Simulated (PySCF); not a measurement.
Gas-phase reaction: GaH3 + C4H8 (1-butene) = GaH + C4H10 (n-butane)

Method: PySCF energies plus ideal-gas RRHO corrections (1 bar). † marks an energy on the PBE0/def2-TZVP geometry and frequencies; other levels use their own. All species are closed-shell singlets. Ga: all electrons, no relativistic terms. GaH3, GaH: computed as isolated molecules; such fragments, hydroxides, amides, oligomers or adducts are transient or little studied in the gas.

LDA/def2-TZVP† gives ΔH°(298 K) = -50 kJ.

Q: What do ωB97M-V/def2-TZVP†, ωB97X-V/def2-TZVP†, PBE0/def2-TZVP give?

A: ωB97M-V/def2-TZVP†: -56 kJ; ωB97X-V/def2-TZVP†: -49 kJ; PBE0/def2-TZVP: -59 kJ. For scale, ΔH°(298 K) is -50 kJ at this level, -56 kJ at ωB97M-V/def2-TZVP†, and runs from -135 to -39 kJ over the 18 levels computed.
